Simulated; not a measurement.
Species: Eu2+. Configuration: [Kr] 4d10 4f7 5s2 5p5 5d1 (not the ground configuration).

All-electron calculation, scalar-relativistic Kohn-Sham, exchange-only PBE, spin-unpolarised, spherical densities, finite nucleus; Fermi nuclear charge, rms radius 5.1115 fm. Program: a radial shooting solver on a logarithmic mesh with Libxc functionals.

Energy parts (eV):
| part | energy |
|---|---|
| total | -294925.03 |
| kinetic | 316012.30 |
| electron-nucleus | -718024.79 |
| Hartree | 113563.81 |
| exchange | -6476.35 |

Orbitals (lengths in bohr, moments of r in powers of bohr; <r^-3> diverges for s and p1/2; r(90%) holds 90 % of the orbital's charge):
| orbital | occ. | eigenvalue (eV) | r(90%) | <r^4> | <r^-3> |
|---|---|---|---|---|---|
| 1s | 2 | -48380.02 | 0.0403 | 1.225e-06 | - |
| 2s | 2 | -7957.621 | 0.147 | 0.0001961 | - |
| 2p | 6 | -7092.375 | 0.137 | 0.0001459 | 10780 |
| 3s | 2 | -1762.509 | 0.366 | 0.007643 | - |
| 3p | 6 | -1493.187 | 0.371 | 0.008003 | 2246 |
| 3d | 10 | -1132.969 | 0.352 | 0.006421 | 304.1 |
| 4s | 2 | -361.8136 | 0.813 | 0.1905 | - |
| 4p | 6 | -273.2460 | 0.872 | 0.2504 | 496.6 |
| 4d | 10 | -149.8343 | 0.984 | 0.4038 | 55.85 |
| 5s | 2 | -59.4783 | 1.98 | 6.626 | - |
| 5p | 5 | -38.2581 | 2.35 | 13.16 | 66.78 |
| 4f | 7 | -17.6292 | 1.64 | 4.267 | 6.936 |
| 5d | 1 | -14.1753 | 3.88 | 94.36 | 3.318 |

The highest occupied level is 5d at -14.175 eV. Summed over all electrons, <r^2> = 43.85 bohr^2, which gives a Langevin (diamagnetic) susceptibility term of -34.7 x 10^-6 cm^3/mol. The density falls to 0.001 e/bohr^3 at r = 3.83 bohr.

Cost: the calculation behind this took 0.16 s (wall time) on one thread (processor not recorded).
